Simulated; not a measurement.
One change: `[F][Zn-]1[O]C(C(F)(F)F)=CC(C(F)(F)F)=[O+]1` becomes `FC(F)(F)C1=CC(C(F)(F)F)=[O+][Al-]([Cl])([Cl])[O]1`.

PBE0-D4/def2-TZVP geometries, multiplicity 1.

Scalar relativity is left out up to krypton.

```tsv
property	`[F][Zn-]1[O]C(C(F)(F)F)=CC(C(F)(F)F)=[O+]1`
LUMO energy (PBE0/def2-TZVPP) / eV	-3.44
HOMO energy (PBE/def2-TZVPP) / eV	-7.44
HOMO–LUMO gap (PBE/def2-TZVPP) / eV	3.22
HOMO–LUMO gap (ωB97M-V/def2-TZVPP) / eV	9.50
size of the dipole moment (PBE/def2-TZVPP) / D	2.95
HOMO–LUMO gap (PBE0/def2-TZVPP) / eV	5.27
```

Q: What does the change do to each property? (Estimate.)

A: The calculation gave: 
```json
{"property": "LUMO energy (PBE0/def2-TZVPP) / eV", "`FC(F)(F)C1=CC(C(F)(F)F)=[O+][Al-]([Cl])([Cl])[O]1`": "-3.99", "shift": "-0.55"}
{"property": "HOMO energy (PBE/def2-TZVPP) / eV", "`FC(F)(F)C1=CC(C(F)(F)F)=[O+][Al-]([Cl])([Cl])[O]1`": "-7.56", "shift": "-0.12"}
{"property": "HOMO–LUMO gap (PBE/def2-TZVPP) / eV", "`FC(F)(F)C1=CC(C(F)(F)F)=[O+][Al-]([Cl])([Cl])[O]1`": "2.84", "shift": "-0.38"}
{"property": "HOMO–LUMO gap (ωB97M-V/def2-TZVPP) / eV", "`FC(F)(F)C1=CC(C(F)(F)F)=[O+][Al-]([Cl])([Cl])[O]1`": "9.22", "shift": "-0.28"}
{"property": "size of the dipole moment (PBE/def2-TZVPP) / D", "`FC(F)(F)C1=CC(C(F)(F)F)=[O+][Al-]([Cl])([Cl])[O]1`": "3.64", "shift": "0.69"}
{"property": "HOMO–LUMO gap (PBE0/def2-TZVPP) / eV", "`FC(F)(F)C1=CC(C(F)(F)F)=[O+][Al-]([Cl])([Cl])[O]1`": "4.92", "shift": "-0.35"}
```

With PBE0 the HOMO falls by 0.20 eV and the LUMO falls by 0.55 eV, so the gap narrows by about 0.35 eV. PBE moves the HOMO by -0.12 eV and ωB97M-V by -0.28 eV. Dipoles are sizes alone; their direction can turn.

Wall times of runs on species here (16 to 17 atoms): PBE0-D4/def2-TZVPP single point (2 runs), 2.5 to 3 s each; B97M-V/def2-TZVPP single point (2 runs), 3.2 to 4.9 s each; wB97M-V/def2-TZVPP single point (2 runs), 4.2 to 5.5 s each; PBE0-D4/def2-TZVP relaxation (2 runs), 77 to 83 s each; PBE0-D4/def2-TZVP vibrational analysis, 2.5 min. They ran on one NVIDIA H100 GPU, with 11 threads of AMD EPYC 7R13 (where recorded). Some hosts were shared, so the times are rough. The program was a development build.
